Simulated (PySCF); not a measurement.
Method: ωB97X-D3(BJ)/def2-TZVP // PBE0-D3(BJ)/def2-TZVP run with PySCF. Gas-phase values, no solvent. Excitations are Tamm–Dancoff values on a coarser integration grid. The basis has no diffuse functions, so Rydberg states are missing or too high.

Reference species (SMILES): `C/C=[SiH]/C` (neutral, multiplicity 1).

The brightest of the four lowest singlets (TDA) is 5.45 eV and the S1 excitation (TDA) comes out as 5.45 eV.

Changed species: `[C@@H]1(C)C[SiH2]1`.

Task: Give the shifts of the brightest of the four lowest singlets (TDA) and S1 excitation (TDA).

Result: the brightest of the four lowest singlets (TDA) increases by 1.22 eV, to 6.67 eV; the S1 excitation (TDA) rises by 1.22 eV, to 6.67 eV.
